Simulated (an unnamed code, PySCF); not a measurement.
Gas-phase reaction R1 → P1, each structure at its B3LYP-D3(BJ)/def2-TZVP stationary point, reached from a drawn start; harmonic modes at that level show minima.
R1, CF6Si (SMILES FC(F)(F)[Si](F)(F)F) (charge 0, multiplicity 1, Z-matrix in Å and degrees):
```
Si
F 1 1.5705
F 1 1.5705 2 109.74
F 1 1.5705 2 109.74 3 120.67
C 1 1.9135 2 109.20 4 119.66
F 5 1.3492 1 111.34 2 -60.00
F 5 1.3492 6 107.54 1 -122.22
F 5 1.3492 6 107.54 7 -115.55
```
P1, CF6Si (SMILES F[C]F.F[Si](F)(F)F) (charge 0, multiplicity 1, Z-matrix in Å and degrees):
```
Si
F 1 1.5679
F 1 1.5681 2 111.04
F 1 1.5684 2 111.00 3 123.95
F 1 1.5721 2 107.90 4 118.00
C 4 3.1556 1 79.76 2 -61.99
F 6 1.2993 4 129.42 1 99.06
F 6 1.2995 7 105.26 2 173.81
```

P less R. No zero-point or thermal terms. One arrangement of each flexible species, with no search for the lowest. No counterpoise correction.

Cores are frozen in the correlated methods.

The values were computed with the unnamed code (Gaussian basis) for Hartree–Fock, density functionals and correlated methods; PySCF for the D3/D4 terms. All values are computed, each at the level named.

| level | reaction energy (kcal/mol) |
|---|---|
| HF/aug-cc-pV(D+d)Z | 7.38 |
| BLYP/def2-TZVPPD | 9.30 |
| BLYP-D4/def2-TZVPPD | 11.21 |
| revPBE/def2-TZVPPD | 13.04 |
| B3LYP/def2-TZVPPD | 10.69 |
| BHLYP/def2-TZVPPD | 10.29 |
| MP2/aug-cc-pV(T+d)Z | 12.03 |
| SCS-MP2/aug-cc-pV(D+d)Z | [?] |
| CCSD(T)/aug-cc-pV(D+d)Z | [?] |

Task: Some entries are withheld; supply them.

Result: 
- SCS-MP2/aug-cc-pV(D+d)Z, reaction energy (kcal/mol): 13.60
- CCSD(T)/aug-cc-pV(D+d)Z, reaction energy (kcal/mol): 12.40

The unnamed code is a first-principles code.
